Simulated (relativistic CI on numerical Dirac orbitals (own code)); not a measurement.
Computed by Dirac-Coulomb-Breit CI, KLI orbitals optimised for each configuration, a model potential for QED, unscaled Slater integrals (own radial code, finite nucleus).

The strongest absorption lines from the ground level of an ion, among the configurations computed and to levels below about 107 eV (vacuum wavelength in nm, gf): 11.613 (0.19), 11.689 (0.69), 11.708 (0.91), 11.774 (0.3), 11.841 (0.14), 12.124 (0.14), 12.146 (0.14), 12.645 (0.13).

(1) Which ion is it?
A. Pa XVIII
B. Ac XVI
C. Ac XIV
D. Fr XIV

## Answers

(1) B. Ac XVI has 74 electrons and the ground level 5s2 5p6 5d6 5D_4; the strongest line goes to 5s2 5p6 5d5 6p 3G°_5. The pattern of lines fixes the number of electrons, and along that sequence the line energies rise steadily with the charge (about as its square where n changes within one kind of shell, about linearly where n is kept but much faster in heavy ions where fine structure, which grows about as Z⁴, sets the gap, and irregularly where shells cross), which fixes Z. Configurations outside the model, such as inner-shell arrays, can give stronger lines. At this charge energies of transitions that change n are usually good to better than 1 %, and those within a shell (Δn = 0) to a few per cent. Terms inside the open d or f shell come out 10 to 20 % too wide with unscaled integrals. Levels and lines within the n = 5 or 6 shells can be off by up to 10 % or somewhat more, and those that change n by about 2 %, since core polarisation is missing.

LS names give the leading component of a level, which can be under half, so a name can repeat, a term be missing and a line seem to break the LS rules.

Time and hardware: the run behind this took 4.1 s on one thread (processor not recorded).
